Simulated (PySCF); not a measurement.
These 2 structures share the formula C5H13AlO. The calculation used PBE0-D3(BJ)/def2-SVP geometry optimisation, gas phase in PySCF 2.14.0. One conformer each; no zero-point energy, no entropy. No frequencies were run at this level. Point groups hold within 0.08 Å.

Question: Rank from lowest to highest electronic energy at this level (kJ/mol).
A. AlEt2(OMe) (`C[CH2][Al]([CH2]C)[O]C`)
B. `[CH2:1]=[C:2]([CH3:3])[AlH2-:4][O+:5]([CH3:6])[CH3:7]` with C1–C2–Al4–O5 -36°, C2–Al4–O5–C6 112°

Answer: A (0.0), B (224.7).

| SMILES | E (Eh) | E rel (kJ/mol) | dipole (D) | point group | A, B, C (MHz) |
| --- | --- | --- | --- | --- | --- |
| C[CH2][Al]([CH2]C)[O]C | -515.35131 | 0.0 | 0.87 | – | 2533, 1314, 889.2 |
| C=[C](C)[AlH2-][O+](C)C | -515.26573 | 224.7 | 4.84 | C1 | 3332, 1217, 1122 |

Of two timed runs behind this (PBE0-D3(BJ)/def2-SVP geometry optimisation; inputs of 20 atoms), the shorter needed 2.4 min of wall time and the longer 3.7 min, on one thread of Arm Neoverse V1. The hosts were shared, so the times are rough.
